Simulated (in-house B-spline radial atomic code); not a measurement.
The outermost shell (largest non-relativistic mean radius) with and without relativity; Dirac values are averaged over j. Computed with a radial B-spline atomic code at the basis-set limit: non-relativistic Hartree-Fock and Dirac-Hartree-Fock, averages of the configuration (point nuclei without relativity, finite nuclei with it).

For ions that NIST doesn't list, the configuration is carried over from the isoelectronic series.

| ion | configuration | outermost shell | radius non-relativistic (bohr) | radius Dirac (bohr) | radius change (%) | level non-relativistic (eV) | level Dirac (eV) | spin-orbit splitting (eV) |
| --- | --- | --- | --- | --- | --- | --- | --- | --- |
| Al4+ | [He] 2s2 2p5 | 2s | 0.60183 | 0.60013 | -0.28266 | -199.295 | -199.9 | - |
| Cl4+ | [Ne] 3s2 3p1 | 3p | 1.456 | 1.4549 | -0.076529 | -66.967 | -66.982 | 0.19558 |
| Zn4+ | [Ar] 3d8 | 3d | 0.76406 | 0.7667 | 0.34495 | -87.223 | -86.677 | 0.4524 |
| Ru4+ | [Kr] 4d4 | 4d | 1.3593 | 1.3691 | 0.72424 | -59.818 | -59.132 | 0.43529 |
| Fr4+ | [Xe] 4f14 5d10 6s2 6p3 | 6p | 2.0904 | 2.0147 | -3.6196 | -51.073 | -52.601 | 6.1359 |
| Ra4+ | [Xe] 4f14 5d10 6s2 6p4 | 6p | 2.0124 | 1.9393 | -3.6367 | -53.784 | -55.429 | 7.0418 |
| Pa4+ | [Rn] 5f1 | 6p | 1.84 | 1.7646 | -4.0965 | -60.596 | -62.997 | 9.8771 |
| Hs4+ | [Rn] 5f14 6d4 | 6d | 1.7175 | 1.7584 | 2.384 | -51.950 | -49.452 | 2.2692 |
| Mt4+ | [Rn] 5f14 6d5 | 6d | 1.6627 | 1.7004 | 2.2625 | -54.164 | -51.588 | 2.6081 |
| Og4+ | [Rn] 5f14 6d10 7s2 7p2 | 7p | 2.4347 | 2.2462 | -7.7418 | -43.763 | -47.431 | 14.022 |

Timing: 20 timed runs behind this needed 0.03 to 2.2 s of wall time each (median 0.41 s), on one thread (processor not recorded).
